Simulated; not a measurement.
Ds XXIX, configuration [Hg] 6p2 (not the ground configuration).

Calculated with a radial shooting solver on a logarithmic mesh with Libxc functionals: scalar-relativistic Kohn-Sham, BLYP, spin-polarised, spherical densities, finite nucleus; open shells are filled with parallel spins first (spin-orbit coupling, left out, can overturn this in heavy ions); Fermi nuclear charge, rms radius 6.05 fm (estimated from 0.836 A^(1/3) + 0.57 fm).

Energy parts (Ry):
part                        energy
total                  -88711.7915
kinetic                115799.9187
electron-nucleus      -230095.7545
Hartree                 26836.3120
exchange-correlation    -1252.2677

Orbitals (lengths in bohr, moments of r in powers of bohr; <r^-3> diverges for s and p1/2; r(90%) holds 90 % of the orbital's charge):
orbital  occ.  eigenvalue (Ry)  r(90%)  <r^-3>
1s up       1        -13503.60  0.0193       -
1s down     1        -13503.58  0.0193       -
2s up       1        -2770.995  0.0674       -
2s down     1        -2770.980  0.0674       -
2p up       3        -2123.478  0.0700  106400
2p down     3        -2123.458  0.0700  106400
3s up       1        -781.8210   0.164       -
3s down     1        -781.8041   0.164       -
3p up       3        -608.5003   0.180   27810
3p down     3        -608.4830   0.180   27810
3d up       5        -499.1051   0.171    2507
3d down     5        -499.0885   0.171    2507
4s up       1        -261.4394   0.338       -
4s down     1        -261.4153   0.338       -
4p up       3        -205.0096   0.379    8083
4p down     3        -204.9850   0.379    8083
4d up       5        -163.2468   0.399   688.6
4d down     5        -163.2206   0.399   688.7
4f up       7        -124.2134   0.390   162.7
4f down     7        -124.1881   0.390   162.8
5s up       1        -106.2633   0.641       -
5s down     1        -106.2106   0.641       -
5p up       3        -86.54654   0.728    2511
5p down     3        -86.49058   0.727    2512
5d up       5        -70.39265   0.802   202.9
5d down     5        -70.31986   0.800   203.5
5f up       0        -55.07758   0.884   42.37
6s up       1        -54.97684    1.12       -
5f down     0        -54.97550   0.880   42.63
6s down     1        -54.71749    1.11       -
6p up       2        -47.06722    1.25   954.0
6p down     0        -46.76916    1.25   955.7
6d up       0        -40.04076    1.39   79.53
6d down     0        -39.76507    1.39   78.65
7s up       0        -33.95073    1.74       -
7s down     0        -33.88972    1.75       -

The highest occupied level is 6p up at -640.38 eV. The configuration is held as typed, so some empty levels lie below it. The density falls to 0.001 e/bohr^3 at r = 1.77 bohr. Summed over all electrons, <r^2> = 11.94 bohr^2, which gives a Langevin (diamagnetic) susceptibility term of -9.46 x 10^-6 cm^3/mol. The electron density at the nucleus is 3.366e+07 e/bohr^3 (large components only). Spin moment in Bohr magnetons: 2. The spin density at the nucleus is -194.8 e/bohr^3 (1s -42.1, 2s 17.1, 3s 15.4, 4s 7.0, 5s 1.7, 6s -193.9).

Cost: the calculation behind this took 0.52 s on one thread of Intel Xeon Platinum 8259CL. The host was shared with other jobs.
